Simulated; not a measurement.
A set of 12 reactions (silylene extrusion), with CCSD(T)/CBS values in kJ/mol:

| reaction | ΔE |
| --- | --- |
| `NB[SiH](F)Cl` → `F[Si]Cl` + `BN` | 134.2 |
| `C[SiH](F)BN` → `NBF` + `C[SiH]` | 220.7 |
| `C[SiH2]N[SiH2]O` → `CN[SiH2]O` + `[SiH2]` | 378.9 |
| `C[SiH2]N[SiH2]O` → `C[SiH2]N` + `O[SiH]` | 264.9 |
| `C[SiH](F)BN` → `BN` + `C[Si]F` | 176.7 |
| `C[SiH](N)[InH2]` → `[InH3]` + `C[Si]N` | 179.7 |
| `B[SiH2][GeH2][SiH3]` → `[BH2][GeH2][SiH3]` + `[SiH2]` | 249.6 |
| `[CH3][GeH2][SiH2]N` → `[CH3][GeH3]` + `N[SiH]` | 162.5 |
| `B[SiH](F)BO` → `BBO` + `F[SiH]` | 175.6 |
| `NB[SiH](F)Cl` → `NBCl` + `F[SiH]` | 207.6 |
| `C[Si](N)(N)F` → `CF` + `N[Si]N` | 392.2 |
| `FCO[SiH2]Cl` → `OCF` + `[SiH]Cl` | 292.4 |

Computed with an electronic-structure code on PBE0-D4/def2-TZVP structures; ΔE is electronic, products minus reactants. CCSD(T)/CBS is the MP2 limit (def2-TZVPP, def2-QZVPP) plus CCSD(T) − MP2 in def2-TZVPP, frozen cores. This one scheme is used for every species. Functionals use def2-TZVPP. Elements past krypton have def2 core potentials. For Ge, In outer-core shells are correlated without core-valence functions, which leaves a few kJ/mol of doubt a bond. Scalar relativity is left out up to krypton. One conformer a species, not always the lowest.

(1) Give the mean, mean absolute and largest difference (level minus CCSD(T)/CBS, kJ/mol) for: LDA (SPW92), PBE-D4, r2SCAN-D4, PBE0-D4, CAM-B3LYP-D4, B2PLYP, PBE, BLYP, RPA@PBE/def2-TZVPP, HF/def2-SVP, MP2/def2-SVP, CCSD(T)/def2-TZVPP, HF/def2-QZVPP, MP2/def2-QZVPP. (Estimate.)

The largest T1 diagnostic in the set is 0.016, for `O[SiH]` (customary mark 0.02).

CCSD(T)/CBS is a level of theory with its own doubt, and the functionals carry their triple-zeta basis error, so these figures describe this set and don't rank the functionals.

Answers

(1) The calculation gave: 
```
             level   mean  mean absolute  largest
       LDA (SPW92)   18.9           18.9     39.7
            PBE-D4   -3.4            9.1    -26.8
         r2SCAN-D4   15.4           15.4     26.2
           PBE0-D4    8.5            9.7     22.1
      CAM-B3LYP-D4   -1.6            3.0     -8.0
            B2PLYP  -10.1           10.1    -15.2
               PBE  -12.2           14.2    -36.5
              BLYP  -39.2           39.2    -59.5
RPA@PBE/def2-TZVPP  -24.1           24.1    -33.6
       HF/def2-SVP  -24.5           24.5    -47.9
      MP2/def2-SVP   -6.1            9.3    -21.0
CCSD(T)/def2-TZVPP   -6.6            6.6     -9.2
     HF/def2-QZVPP  -16.8           17.1    -28.8
    MP2/def2-QZVPP   12.9           12.9     22.0
```

Wall-clock times of runs on species here (3 to 14 atoms): CCSD(T)/def2-SVP single point (30 runs), 0.15 to 12 s each; PBE-D4/def2-TZVPP single point (30 runs), 0.3 to 4.8 s each; CAM-B3LYP-D4/def2-TZVPP single point (30 runs), 0.3 to 7 s each; PBE0-D4/def2-TZVP relaxation (30 runs), 1.3 s to 2.3 min each; CCSD(T)/def2-TZVPP single point (30 runs), 0.35 s to 16 min each; PBE0-D4/def2-TZVP vibrational analysis (30 runs), 0.9 s to 5.2 min each. They ran on 2 to 4 threads of various AMD EPYC, Arm Neoverse and Intel Xeon processors (where recorded). Some hosts were shared, so the times are rough. The program was a development build.
